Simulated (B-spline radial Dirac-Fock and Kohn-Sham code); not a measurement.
Scattering functions of Dy⁶⁴⁺

System: the Dy⁶⁴⁺ ion, configuration 1s2.

The run's input, task.json:

```json
{"items": [{
  "Z": 66,
  "q": 64,
  "cfg": [[1, 0, 2]],
  "A": 164,
  "rrms": 5.2218,
  "do": ["scatter"],
  "s": [0.0, 0.05, 0.07, 0.08, 0.1, 0.13, 0.16, 0.2, 0.24, 0.3, 0.37, 0.46, 0.57, 0.71, 0.87, 1.08, 1.34, 1.66, 2.05, 2.54, 3.15, 3.9, 4.82],
  "pz": [0, 0.1, 0.2, 0.3, 0.4, 0.5, 0.6, 0.8, 1.0, 1.2, 1.4, 1.6, 1.8, 2.0, 2.5, 3.0, 4.0, 5.0, 7.0, 10.0, 15.0, 20.0, 30.0, 40.0, 60.0, 100.0],
  "hv_scatter": [8047.8, 10000, 20000, 30000, 50000, 100000, 200000, 500000]
}]}
```

Launch: `python xray_run.py task.json out`

These are calculated numbers from a radial finite-basis atomic code; the model is relativistic Hartree-Fock (Dirac-Fock) wave functions, averaged over the configuration. f₀ is the Fourier transform of the spherical electron density, S the Waller-Hartree incoherent function, and s = sin θ/λ.

```csv
s (Å⁻¹),f₀,S
0,2.000,0.000
0.05,2.000,0.000
0.07,2.000,0.000
0.08,2.000,0.000
0.1,2.000,0.000
0.13,2.000,0.000
0.16,2.000,0.000
0.2,2.000,0.001
0.24,1.999,0.001
0.3,1.999,0.002
0.37,1.999,0.002
0.46,1.998,0.004
0.57,1.997,0.006
0.71,1.996,0.009
0.87,1.993,0.013
1.08,1.990,0.021
1.34,1.984,0.031
1.66,1.976,0.048
2.05,1.963,0.073
2.54,1.944,0.110
3.15,1.915,0.166
3.9,1.872,0.248
4.82,1.810,0.362
```

f₀ starts at the number of electrons, 2. The sum of ⟨r²⟩ over the electrons is 0.001202 bohr².
